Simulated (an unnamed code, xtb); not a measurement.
## Isomers of C2H2FSi− in order of energy

3 gas-phase structures of C2H2FSi−, found in a search over its isomers (lower ones may exist). Each was relaxed with GFN2-xTB; where two conformers were screened, the lower at r2SCAN-D4/def2-SVPD is listed:

A. `[C-]#C[SiH2]F`, a singlet
B. `C=C=[Si-]F`, a singlet
C. `C#C[SiH-]F`, a singlet

Question: Estimate their order in r2SCAN-D4/def2-SVPD energy at these geometries, lowest first.

Answer: Calculated order at r2SCAN-D4/def2-SVPD: A (0.0), B (1.2), C (3.7) kcal/mol.

Energies above the lowest of each column, in kcal/mol; the last columns are at B3LYP-D3(BJ)/def2-SVPD geometries:

```tsv
structure	GFN2-xTB	HF/STO-3G	r2SCAN-D4/def2-SVPD	B3LYP-D3(BJ)/def2-SVPD	CCSD(T)/def2-SVPD + ΔMP2/def2-TZVPPD
A	0.0	8.7	0.0	0.0	0.0
B	30.0	33.6	1.2	1.3	7.1
C	15.0	0.0	3.7	1.9	5.7
```

CCSD(T)/def2-SVPD + ΔMP2/def2-TZVPPD puts A lowest; HF/STO-3G picks C. CCSD(T)/def2-SVPD + ΔMP2/def2-TZVPPD orders those it was run on as A (0.0), C (5.7), B (7.1) kcal/mol. The ΔMP2 step shifts differences by up to 3.5 kcal/mol, which makes them less sure. ΔMP2 is the change of the MP2 energy from the smaller to the larger basis.

Programs: unnamed code, xtb 6.7.1.

Wall times with 6 atoms in the input: unnamed code (18 runs), 0.08 to 37 s each. They ran on 2 threads of Arm Neoverse V1. Each time covers all that its run computed. The hosts were shared, and the unnamed code was a development build.
